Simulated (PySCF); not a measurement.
CH6SSeSi, singlet, at a GFN2-xTB geometry; HF/6-31G, IEF-PCM(water) (PySCF).

Here is a job for PySCF.
```python
from pyscf import gto, scf, solvent

mol = gto.Mole()
mol.atom = '''
    Se   -0.081589   -0.186037    0.857947
    S     1.365315    0.636105   -0.559277
    C     1.796099   -0.826120   -1.562918
    H     2.180421   -1.611497   -0.919812
    H     2.566569   -0.495065   -2.250957
    H     0.925049   -1.168791   -2.112998
    Si   -2.026334    0.246250   -0.290857
    H    -1.948839   -0.422239   -1.588801
    H    -2.151776    1.688427   -0.463427
    H    -3.050361   -0.334051    0.563738
'''
mol.basis = '6-31g'
mol.charge = 0
mol.spin = 0
mol.verbose = 4
mol.build()

mf = scf.RHF(mol)
mf = mf.PCM()
mf.with_solvent.method = 'IEF-PCM'
mf.with_solvent.eps = 78.3553
mf.kernel()
```

Output, abridged:

```
PySCF version 2.14.0

[INPUT] verbose = 4
[INPUT] num. atoms = 10
[INPUT] num. electrons = 76
[INPUT] charge = 0
[INPUT] spin (= nelec alpha-beta = 2S) = 0
[INPUT] symmetry False subgroup None
[INPUT] Mole.unit = angstrom
[INPUT] Symbol           X                Y                Z      unit          X                Y                Z       unit  Magmom
[...]
nuclear repulsion = 432.732438776226
number of shells = 42
number of NR pGTOs = 228
number of NR cGTOs = 74
basis = 6-31g
ecp = {}

******** <class 'pyscf.solvent._attach_solvent.PCMRHF'> ********
method = PCMRHF
initial guess = minao
damping factor = 0
level_shift factor = 0
DIIS = <class 'pyscf.scf.diis.CDIIS'>
diis_start_cycle = 1
diis_space = 8
diis_damp = 0
SCF conv_tol = 1e-09
SCF conv_tol_grad = None
SCF max_cycles = 50
direct_scf = True
direct_scf_tol = 1e-13
******** <class 'pyscf.solvent.pcm.PCM'> (In testing) ********

WARN: PCM is an experimental feature. It is still in testing.
Features and APIs may be changed in the future.

lebedev_order = 29 (302 grids per sphere)
eps = 78.3553
frozen = False
Set gradient conv threshold to 3.16228e-05
Initial guess from minao.
PCM E_diel = -0.000578495754381865
Solvent Energy = -0.000578495754381865
init E= -3126.52045295922
[...]
PCM E_diel = -0.0110349540076061
Solvent Energy = -0.0110349540076061
cycle= 1 E= -3127.14061230759  delta_E= -0.62  |g|= 0.303  |ddm|= 2.95
[...]
PCM E_diel = -0.00849520624077506
Solvent Energy = -0.00849520624077506
cycle= 2 E= -3127.17338795693  delta_E= -0.0328  |g|= 0.11  |ddm|= 0.69
[...]
PCM E_diel = -0.00900408268186761
Solvent Energy = -0.00900408268186761
cycle= 3 E= -3127.17616601527  delta_E= -0.00278  |g|= 0.0271  |ddm|= 0.139
[...]
PCM E_diel = -0.00901539787043992
Solvent Energy = -0.00901539787043992
cycle= 4 E= -3127.17647765172  delta_E= -0.000312  |g|= 0.00485  |ddm|= 0.0752
[...]
PCM E_diel = -0.00904249188359074
Solvent Energy = -0.00904249188359074
cycle= 5 E= -3127.17649135571  delta_E= -1.37e-05  |g|= 0.0012  |ddm|= 0.0162
[...]
PCM E_diel = -0.00905999492583849
Solvent Energy = -0.00905999492583849
cycle= 6 E= -3127.17649265115  delta_E= -1.3e-06  |g|= 0.000431  |ddm|= 0.00484
[...]
PCM E_diel = -0.00906505172249079
Solvent Energy = -0.00906505172249079
cycle= 7 E= -3127.17649281484  delta_E= -1.64e-07  |g|= 0.000141  |ddm|= 0.00155
[...]
PCM E_diel = -0.00906790510738714
Solvent Energy = -0.00906790510738714
cycle= 8 E= -3127.17649284318  delta_E= -2.83e-08  |g|= 3.76e-05  |ddm|= 0.000804
[...]
PCM E_diel = -0.0090685102524561
Solvent Energy = -0.0090685102524561
cycle= 9 E= -3127.17649284531  delta_E= -2.14e-09  |g|= 1.15e-05  |ddm|= 0.000236
[...]
PCM E_diel = -0.00906858995903247
Solvent Energy = -0.00906858995903247
cycle= 10 E= -3127.17649284549  delta_E= -1.75e-10  |g|= 4.4e-06  |ddm|= 5.91e-05
[...]
PCM E_diel = -0.00906857834278902
Solvent Energy = -0.00906857834278902
Extra cycle  E= -3127.17649284553  delta_E= -4.37e-11  |g|= 2.43e-06  |ddm|= 1.58e-05
converged SCF energy = -3127.17649284553
```
